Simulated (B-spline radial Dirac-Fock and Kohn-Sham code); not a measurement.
# Levels of muonic ²⁵⁹No

Nucleus: ²⁵⁹No, Gaussian distribution, rms radius 5.8989 fm (empirical formula).

Input file task.json (cfg lists n, l and occupation; rrms is the nuclear radius in fm):

```json
{"items": [{
  "Z": 102,
  "q": 0,
  "cfg": [[1, 0, 2], [2, 0, 2], [2, 1, 6], [3, 0, 2], [3, 1, 6], [3, 2, 10], [4, 0, 2], [4, 1, 6], [4, 2, 10], [4, 3, 14], [5, 0, 2], [5, 1, 6], [5, 2, 10], [5, 3, 14], [6, 0, 2], [6, 1, 6], [7, 0, 2]],
  "A": 259,
  "rrms": 5.8989,
  "do": "muonic",
  "nuclei": [[259, 259.100998, 5.8989, "empirical formula", "gauss"]]
}]}
```

Run with: `python xray2_run.py task.json out`

Model: the Dirac equation of a negative muon with reduced mass in the field of a spherical finite nucleus, with the Uehling potential to all orders; nuclear polarisation, deformation, hyperfine structure, self-energy, higher-order vacuum polarisation, relativistic recoil and electron screening are left out. Program: a radial B-spline solver. For strongly deformed nuclei the low levels mix with nuclear rotations, which this model lacks.

| level | binding (keV) | point nucleus, no QED (keV) | vacuum polarisation (keV) | ⟨r⟩ (fm) |
| --- | --- | --- | --- | --- |
| 1s1/2 | 14390 | 35080 | 90.442 | 7.3 |
| 2s1/2 | 5276 | 9169 | 30.157 | 20.4 |
| 2p1/2 | 7184 | 9169 | 49.058 | 12.9 |
| 2p3/2 | 6876 | 7586 | 45.093 | 13.6 |
| 3s1/2 | 2645 | 3885 | 12.380 | 41.2 |
| 3p1/2 | 3243 | 3885 | 17.308 | 31.4 |
| 3p3/2 | 3162 | 3413 | 16.414 | 32.2 |
| 3d3/2 | 3401 | 3413 | 18.803 | 24.7 |
| 3d5/2 | 3305 | 3302 | 17.288 | 25.8 |
| 4d3/2 | 1905 | 1914 | 8.260 | 50.1 |
| 4d5/2 | 1866 | 1867 | 7.718 | 51.3 |
| 4f5/2 | 1874 | 1867 | 7.027 | 43.5 |
| 4f7/2 | 1851 | 1845 | 6.733 | 44.4 |

**Question.** By how much does the finite nuclear size lower the 1s binding energy?

**Answer.** By 20790 keV, 59.25 % of the point-nucleus value (point value plus vacuum polarisation less the binding energy). The 1s orbit has ⟨r⟩ = 7.3 fm.

Values without a named source are computed, but for edge energies of neutral atoms, which are taken from tables.
